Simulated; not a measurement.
Values are calculated unless marked as measured or tabulated.
Species: Ac36+. Configuration: [Kr] 4d10 4f7.

Code: a radial shooting solver on a logarithmic mesh with Libxc functionals. Model: non-relativistic Kohn-Sham, LB94 model potential, spin-polarised, spherical densities, point nucleus; open shells are filled with parallel spins first (spin-orbit coupling, left out, can overturn this in heavy ions); relativity is left out, which matters for an element this heavy.

Energy parts (Ry):
part                    energy
kinetic             46098.9900
electron-nucleus  -104074.8868
Hartree             12637.0946
(The LB94 potential has no energy functional, so no total or exchange-correlation energy is given.)

Orbitals (lengths in bohr, moments of r in powers of bohr; r(max) is where P^2 peaks; r(90%) holds 90 % of the orbital's charge):
\begin{tabular}{lrrrrr}
orbital & occ. & eigenvalue (Ry) & r(90%) & r(max) & <r> \\ \hline
1s up & 1 & -7004.392 & 0.0302 & 0.01128 & 0.01698 \\
1s down & 1 & -7004.392 & 0.0302 & 0.01128 & 0.01698 \\
2s up & 1 & -1286.852 & 0.109 & 0.06107 & 0.07114 \\
2s down & 1 & -1286.888 & 0.109 & 0.06107 & 0.07114 \\
2p up & 3 & -1247.355 & 0.0967 & 0.04727 & 0.05999 \\
2p down & 3 & -1247.381 & 0.0967 & 0.04727 & 0.05999 \\
3s up & 1 & -391.8336 & 0.257 & 0.1652 & 0.1769 \\
3s down & 1 & -391.6014 & 0.257 & 0.1651 & 0.1766 \\
3p up & 3 & -372.6654 & 0.249 & 0.1548 & 0.1678 \\
3p down & 3 & -372.4820 & 0.249 & 0.1548 & 0.1676 \\
3d up & 5 & -336.8162 & 0.224 & 0.1208 & 0.1456 \\
3d down & 5 & -336.7388 & 0.223 & 0.1207 & 0.1454 \\
4s up & 1 & -160.3830 & 0.518 & 0.3543 & 0.3664 \\
4s down & 1 & -159.4947 & 0.519 & 0.3546 & 0.3671 \\
4p up & 3 & -151.5936 & 0.520 & 0.3502 & 0.3640 \\
4p down & 3 & -150.6969 & 0.522 & 0.3505 & 0.3648 \\
4d up & 5 & -135.4127 & 0.520 & 0.3353 & 0.3555 \\
4d down & 5 & -134.4980 & 0.521 & 0.3357 & 0.3563 \\
4f up & 7 & -113.8652 & 0.499 & 0.2779 & 0.3307 \\
4f down & 0 & -112.9910 & 0.500 & 0.2771 & 0.3311 \\
\end{tabular}

The highest occupied level is 4f up at -1549.2 eV. Spin moment in Bohr magnetons: 7. The density falls to 0.001 e/bohr^3 at r = 1.05 bohr. For comparison, the ionisation energy in NIST's Atomic Spectra Database is 1530 eV (theoretical). In exact Kohn-Sham theory the highest level is minus the ionisation energy, but local and semilocal functionals leave it too shallow, through self-interaction and a potential that decays too fast; potentials with the right tail come closer. The spin density at the nucleus is -1.49 e/bohr^3 (1s 0.04, 2s 0.84, 3s -15.47, 4s 13.09).

The calculation behind this took 0.16 s of wall time on one thread (processor not recorded).
